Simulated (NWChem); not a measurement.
```json
[
 {"": "A", "SMILES": "OB(F)F", "formula": "BHOF2", "geometry optimised at": "PBE0/def2-SVP"},
 {"": "B", "SMILES": "C(=O)[SiH2]C[SiH3]", "formula": "C2H8OSi2", "geometry optimised at": "PBE-D3(BJ)/def2-SVP"},
 {"": "C", "SMILES": "C[SiH2][SiH3]", "formula": "CH8Si2", "geometry optimised at": "PBE0/def2-SVP"},
 {"": "D", "SMILES": "[NH2][AlH][NH2]", "formula": "AlN2H5", "geometry optimised at": "PBE0/def2-SVP"}
]
```

Q: Rank by static isotropic polarisability, lowest first, as NWChem gives it at PBE/6-31+G*. Flexible species stand in one conformer each, which need not be the lowest.

A: A (18.6 bohr³), D (44.1 bohr³), C (69.3 bohr³), B (82.7 bohr³)
